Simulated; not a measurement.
`OC(=S)O[SiH3]`, charge 0, multiplicity 1.

**Question.** Give a relaxed structure at PBE0-D4/def2-TZVP. (Estimate.)

**Answer.** The calculation gave: 
Cartesian coordinates in Å:
```
O -0.5218 -2.2180 0.4177
C -0.0830 -0.9733 0.4952
S 0.7230 -0.3425 1.7811
O -0.3830 -0.3195 -0.5973
Si 0.0679 1.3123 -0.7616
H -0.2764 -2.6550 1.2436
H -0.6015 2.1351 0.2661
H -0.4640 1.6180 -2.1089
H 1.5388 1.4429 -0.7358
```
Point group Cs.
This is one stationary point; other conformers may exist.

Wall time of a run on this molecule (9 atoms): PBE0-D4/def2-TZVP relaxation, 32 s. It ran on 4 threads of Arm Neoverse V1. The host was shared, so the time is rough. The program was a development build.
